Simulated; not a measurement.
Values are calculated unless marked as measured or tabulated.
Correlation energies from several functionals, in hartree. Species: Cd [Kr] 4d10 5s2; B2+ [He] 2s1. Code: a radial shooting solver on a logarithmic mesh with Libxc functionals. Model: non-relativistic Kohn-Sham, PBE, spin-polarised, spherical densities, point nucleus. Every spin shell is full or empty, so the densities are truly spherical. Functionals are evaluated on that one density, not self-consistently.

functional,Cd,B2+
PW92,-4.5509,-0.18949
VWN5,-4.5708,-0.19042
PZ,-4.5491,-0.18866
Chachiyo,-4.4898,-0.18594
PBE,-2.5342,-0.055411
PBEsol,-2.8705,-0.071135
LYP,-2.4248,-0.067173
P86,-2.8749,-0.057615
AM05,-4.2352,-0.16577
OP (B88),-2.3502,-0.072827
revTPSS,-2.5696,-0.056388
SCAN,-2.5396,-0.052952
r2SCAN,-2.5549,-0.053034
B95,-3.0775,-0.068225
Tao-Mo,-2.4472,-0.038441

Of two timed runs behind this, the shorter took 0.09 s of wall time and the longer 0.24 s, on one thread (processor not recorded).
